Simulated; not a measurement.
Calculated with an electronic-structure code (gas phase, PBE0-D4/def2-TZVP geometries, no zero-point term in ΔE). CCSD(T)/CBS adds triple-zeta CCSD(T) − MP2 to the extrapolated MP2 energy (def2 sets, frozen cores). Functionals use def2-TZVPP. B3LYP here is the variant with VWN-RPA as its local correlation; programs differ in this. For Ge outer-core shells are correlated without core-valence functions, which leaves a few kJ/mol of doubt a bond. Scalar relativity is left out up to krypton. One conformer a species, not always the lowest.

Reaction (cleavage of the Si–Ge bond): `C[CH2][GeH]([SiH3])[Cl]` + `CC(C)=N` → `CC(C)=N[SiH3]` + `C[CH2][GeH2][Cl]`

```json
{"level": "PBE0-D4", "ΔE (eV)": "-0.01"}
{"level": "B3LYP-D4", "ΔE (eV)": "-0.10"}
{"level": "ωB97X-V", "ΔE (eV)": "-0.10"}
{"level": "B2PLYP", "ΔE (eV)": "-0.13"}
{"level": "PBE0", "ΔE (eV)": "-0.02"}
{"level": "MP2/def2-TZVPP", "ΔE (eV)": "-0.14"}
{"level": "SCS-MP2/def2-TZVPP", "ΔE (eV)": "-0.15"}
{"level": "HF/def2-QZVPP", "ΔE (eV)": "-0.26"}
```

(1) What does CCSD(T)/CBS give? (Best estimate.)

Largest T1 diagnostic among the species: 0.012.

Results:

(1) The calculation gave: -0.08 eV. The listed levels differ from it by 0.07, -0.02, -0.02, -0.05, 0.06, -0.06, -0.07, -0.18 eV.

From PBE to PBE0 (25 % exact exchange), in def2-TZVPP and without D4, ΔE moves by −0.04 eV. In def2-TZVPP, CCSD(T) changes the Hartree–Fock value by +0.17 eV (the triples alone add +0.01 eV) and MP2 changes it by +0.10 eV.

CCSD(T)/CBS has its own doubt, a few kJ/mol and more with outer-core shells, so smaller differences from it don't rank the levels.

Wall-clock times of runs on species here (11 to 14 atoms): PBE0-D4/def2-TZVPP single point (4 runs), 2.9 to 14 s each; PBE0-D4/def2-TZVP vibrational analysis (2 runs), 2.3 to 4.8 min each. They ran on 2 to 4 threads of Arm Neoverse V1 or Intel Xeon at 2.5 GHz (where recorded). Some hosts were shared, and the program was a development build.
